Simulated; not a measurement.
The first iterations of a band of BFH3N + ClH (8 atoms, charge 0, multiplicity 1).

Theory: RKS BLYP-D4/def2-SVP.

| Quantity | Value |
| --- | --- |
| movable images | 7 |
| climbing image | yes |
| spring | 5.0 eV/Å² |
| optimiser | quadratic models (default) |
| start path | through a guess of the saddle point |
| force threshold | 0.05 eV/Å |
| iteration limit | 60 |
| end points | relaxed |

First end point:

```xyz
8
Properties=species:S:1:pos:R:3
B 0.033 -0.190 -0.200
H -0.045 -0.412 0.997
N 1.276 -0.183 -0.842
H 2.155 -0.330 -0.346
H 1.384 0.002 -1.841
F -1.101 0.018 -0.896
Cl 0.173 2.658 1.802
H 0.065 1.362 1.692
```

Last end point:

```xyz
8
Properties=species:S:1:pos:R:3
B -0.099 0.729 -0.861
H 0.727 -0.185 2.920
N 1.120 0.039 -0.893
H 1.266 -0.772 -1.495
H 1.919 0.295 -0.314
F -1.130 0.345 -1.631
Cl -0.329 2.141 0.222
H 0.465 0.332 2.418
```

| iteration | highest image above the first end (eV) | largest band force component (eV/Å) |
| --- | --- | --- |
| 1 | 2.936 | 12.033 |
| 2 | 1.603 | 2.689 |
| 3 | 1.318 | 1.730 |
| 4 | 1.268 | 2.963 |
| 5 | 1.132 | 0.741 |
| 6 | 1.404 | 0.686 |
| 7 | 1.478 | 1.373 |
| 8 | 1.288 | 1.740 |
| 9 | 1.152 | 0.939 |
| 10 | 0.971 | 0.721 |
| 11 | 0.887 | 0.536 |
| 12 | 0.804 | 0.633 |

Q: Does the band converge within its limit, and where does its top end?

A: It converged. It ended after 37 iterations with the highest image 1.198 eV above the first end. The profile has 2 maxima (images 2, 5) with wells between them (image 4): this band takes more than one step, which may be the mechanism or a detour left from its start path. Neighbouring images differ by up to 1.5 eV, so the band resolves the path poorly. A vibrational analysis at the climbing image gives one clearly imaginary mode, 820i cm⁻¹: a first-order saddle point. The orbitals stay closed-shell, which can raise the energy where a bond breaks towards radicals; this wasn't checked here.

Time of the run: 8.4 min on 1 thread of Arm Neoverse V1 (shared host), peak memory 0.12 GiB.
